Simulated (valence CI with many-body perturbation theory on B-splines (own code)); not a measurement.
# Cf82+: E2, M1, M2 decay

Level of theory: valence CI with perturbative core correlation (CI+MBPT): six valence electrons over a frozen Dirac-Fock core [Ne], radial functions for each j: 9 s, 9 p, 8 d, 6 f, 3 g, 1 h, with the one-electron correlation potential Σ1, the two-electron term Σ2, the three-electron term Σ3, Breit, model QED; selected CI, second order for the rest, scaled by the run's own slope (own B-spline code, finite nucleus).

The last digits are not significant, and no measured levels were compared; by estimate large intervals hold to a few tenths of a per cent, small ones and those within an open d or f shell to about a per cent. Among the levels kept, up to 1400 cm⁻¹ of a level comes from second order outside the variational space, and about a tenth of that is noise between levels of different J, which matters for small intervals.

Lines 1 to 44 of 44 in falling wavelength, among levels below 2115.9 eV, chosen from the decays that carry over 1 % of a level's rate. Wavelengths and rates use the calculated energies. Electric multipoles are in the length gauge with retardation, E1 and E2 with the static RPA response of the core. M1 uses the relativistic operator with retardation. S is in atomic units (e²a₀⁴ for E2 and M2, e²a₀⁶ for E3), for M1 in squared Bohr magnetons. Weak lines are less certain than strong ones. Lines between different terms over intervals too small for the method are left out, as are lines whose strength nearly cancels. The highest levels of a list are the least certain.

Levels are named by their leading jj configuration (3d3/2^4 stands for four electrons in 3d with j = 3/2), which in mixed levels can hold well under half, so a name can repeat and another be missing. Letters in brackets count levels of one name in rising energy.

```
λ vac (nm)                               Upper                           Lower  Type   A (s⁻¹)  S (a.u.)
      3137      (3s^2 3p1/2^2 3p3/2 3d3/2) J=0  (3s^2 3p1/2^2 3p3/2 3d3/2) J=1    M1  1.01e+00  1.16e+00
     90.92      (3s^2 3p1/2^2 3p3/2 3d3/2) J=0  (3s^2 3p1/2^2 3p3/2 3d3/2) J=2    E2  4.30e-01  2.39e-04
     43.22          (3s^2 3p1/2^2 3p3/2^2) J=0      (3s^2 3p1/2^2 3p3/2^2) J=2    E2  2.49e+01  3.36e-04
     4.346      (3s^2 3p1/2^2 3p3/2 3d5/2) J=4  (3s^2 3p1/2^2 3p3/2 3d3/2) J=3    M1  1.33e+08  3.65e+00
     4.218      (3s^2 3p1/2 3p3/2^2 3d5/2) J=5  (3s^2 3p1/2 3p3/2^2 3d3/2) J=4    M1  1.41e+08  4.30e+00
     3.513      (3s^2 3p1/2^2 3p3/2 3d3/2) J=0      (3s^2 3p1/2^2 3p3/2^2) J=2    M2  8.92e-01  4.26e-11
    0.9120  (3s^2 3p1/2 3p3/2^2 3d5/2) J=4 [a]  (3s^2 3p1/2^2 3p3/2 3d5/2) J=3    M1  7.24e+09  1.83e+00
    0.9116  (3s^2 3p1/2 3p3/2^2 3d5/2) J=3 [a]  (3s^2 3p1/2^2 3p3/2 3d5/2) J=3    M1  3.00e+09  5.90e-01
    0.9006  (3s^2 3p1/2 3p3/2^2 3d5/2) J=4 [b]  (3s^2 3p1/2^2 3p3/2 3d5/2) J=3    M1  1.73e+09  4.21e-01
    0.8984      (3s^2 3p1/2 3p3/2^2 3d5/2) J=5  (3s^2 3p1/2^2 3p3/2 3d5/2) J=3    E2  5.61e+08  3.22e-04
    0.8955  (3s^2 3p1/2 3p3/2^2 3d5/2) J=3 [a]  (3s^2 3p1/2^2 3p3/2 3d5/2) J=2    M1  1.17e+10  2.19e+00
    0.8924            (3s^2 3p1/2 3p3/2^3) J=1      (3s^2 3p1/2^2 3p3/2^2) J=0    M1  7.83e+09  6.19e-01
    0.8923  (3s^2 3p1/2 3p3/2^2 3d3/2) J=2 [a]  (3s^2 3p1/2^2 3p3/2 3d3/2) J=1    M1  3.51e+09  4.62e-01
    0.8920  (3s^2 3p1/2 3p3/2^2 3d3/2) J=2 [a]  (3s^2 3p1/2^2 3p3/2 3d3/2) J=3    M1  3.05e+09  4.02e-01
    0.8912  (3s^2 3p1/2 3p3/2^2 3d5/2) J=2 [a]  (3s^2 3p1/2^2 3p3/2 3d5/2) J=1    M1  1.30e+10  1.70e+00
    0.8908      (3s^2 3p1/2 3p3/2^2 3d3/2) J=0  (3s^2 3p1/2^2 3p3/2 3d3/2) J=1    M1  2.37e+10  6.20e-01
    0.8874  (3s^2 3p1/2 3p3/2^2 3d5/2) J=4 [a]  (3s^2 3p1/2^2 3p3/2 3d5/2) J=4    M1  1.62e+10  3.77e+00
    0.8874  (3s^2 3p1/2 3p3/2^2 3d5/2) J=4 [a]  (3s^2 3p1/2^2 3p3/2 3d5/2) J=4    E2  3.61e+08  1.60e-04
    0.8871  (3s^2 3p1/2 3p3/2^2 3d5/2) J=3 [a]  (3s^2 3p1/2^2 3p3/2 3d5/2) J=4    M1  5.60e+09  1.01e+00
    0.8871  (3s^2 3p1/2 3p3/2^2 3d5/2) J=3 [a]  (3s^2 3p1/2^2 3p3/2 3d5/2) J=4    E2  5.56e+08  1.91e-04
    0.8855  (3s^2 3p1/2 3p3/2^2 3d5/2) J=3 [b]  (3s^2 3p1/2^2 3p3/2 3d5/2) J=1    E2  6.98e+08  2.37e-04
    0.8854  (3s^2 3p1/2 3p3/2^2 3d3/2) J=3 [a]  (3s^2 3p1/2^2 3p3/2 3d3/2) J=3    M1  1.43e+10  2.58e+00
    0.8849  (3s^2 3p1/2 3p3/2^2 3d5/2) J=4 [b]  (3s^2 3p1/2^2 3p3/2 3d5/2) J=2    E2  8.28e+08  3.61e-04
    0.8846            (3s^2 3p1/2 3p3/2^3) J=2      (3s^2 3p1/2^2 3p3/2^2) J=0    E2  5.11e+08  1.23e-04
    0.8839  (3s^2 3p1/2 3p3/2^2 3d3/2) J=2 [a]  (3s^2 3p1/2^2 3p3/2 3d3/2) J=2    M1  1.26e+10  1.61e+00
    0.8799      (3s^2 3p1/2 3p3/2^2 3d3/2) J=4  (3s^2 3p1/2^2 3p3/2 3d3/2) J=3    M1  3.97e+09  9.02e-01
    0.8799      (3s^2 3p1/2 3p3/2^2 3d3/2) J=4  (3s^2 3p1/2^2 3p3/2 3d3/2) J=3    E2  1.32e+09  5.58e-04
    0.8798  (3s^2 3p1/2 3p3/2^2 3d5/2) J=1 [a]  (3s^2 3p1/2^2 3p3/2 3d5/2) J=2    M1  1.62e+10  1.23e+00
    0.8767  (3s^2 3p1/2 3p3/2^2 3d5/2) J=4 [b]  (3s^2 3p1/2^2 3p3/2 3d5/2) J=4    M1  2.82e+09  6.33e-01
    0.8767  (3s^2 3p1/2 3p3/2^2 3d5/2) J=4 [b]  (3s^2 3p1/2^2 3p3/2 3d5/2) J=4    E2  7.90e+08  3.29e-04
    0.8746  (3s^2 3p1/2 3p3/2^2 3d5/2) J=3 [b]  (3s^2 3p1/2^2 3p3/2 3d5/2) J=3    M1  2.55e+08  4.42e-02
    0.8746      (3s^2 3p1/2 3p3/2^2 3d5/2) J=5  (3s^2 3p1/2^2 3p3/2 3d5/2) J=4    M1  4.02e+09  1.10e+00
    0.8746      (3s^2 3p1/2 3p3/2^2 3d5/2) J=5  (3s^2 3p1/2^2 3p3/2 3d5/2) J=4    E2  1.19e+09  6.00e-04
    0.8743            (3s^2 3p1/2 3p3/2^3) J=1      (3s^2 3p1/2^2 3p3/2^2) J=2    M1  2.05e+10  1.53e+00
    0.8743            (3s^2 3p1/2 3p3/2^3) J=1      (3s^2 3p1/2^2 3p3/2^2) J=2    E2  1.36e+09  1.86e-04
    0.8720      (3s^2 3p1/2 3p3/2^2 3d3/2) J=4  (3s^2 3p1/2^2 3p3/2 3d3/2) J=2    E2  5.80e+08  2.35e-04
    0.8669            (3s^2 3p1/2 3p3/2^3) J=2      (3s^2 3p1/2^2 3p3/2^2) J=2    M1  1.24e+10  1.49e+00
    0.8669            (3s^2 3p1/2 3p3/2^3) J=2      (3s^2 3p1/2^2 3p3/2^2) J=2    E2  1.94e+09  4.24e-04
    0.8652  (3s^2 3p1/2 3p3/2^2 3d5/2) J=2 [a]  (3s^2 3p1/2^2 3p3/2 3d5/2) J=2    M1  2.81e+09  3.37e-01
    0.8598  (3s^2 3p1/2 3p3/2^2 3d5/2) J=3 [b]  (3s^2 3p1/2^2 3p3/2 3d5/2) J=2    M1  7.76e+08  1.28e-01
    0.8598  (3s^2 3p1/2 3p3/2^2 3d5/2) J=3 [b]  (3s^2 3p1/2^2 3p3/2 3d5/2) J=2    E2  2.16e+08  6.36e-05
    0.8573  (3s^2 3p1/2 3p3/2^2 3d5/2) J=2 [a]  (3s^2 3p1/2^2 3p3/2 3d5/2) J=4    E2  1.16e+09  2.39e-04
    0.8521  (3s^2 3p1/2 3p3/2^2 3d5/2) J=3 [b]  (3s^2 3p1/2^2 3p3/2 3d5/2) J=4    M1  1.06e+10  1.70e+00
    0.8521  (3s^2 3p1/2 3p3/2^2 3d5/2) J=3 [b]  (3s^2 3p1/2^2 3p3/2 3d5/2) J=4    E2  4.86e+08  1.36e-04
```

Time and hardware: the run behind this needed 7.5 min of wall time on one thread of Intel Xeon at 2.3 GHz. The host was shared with other jobs.
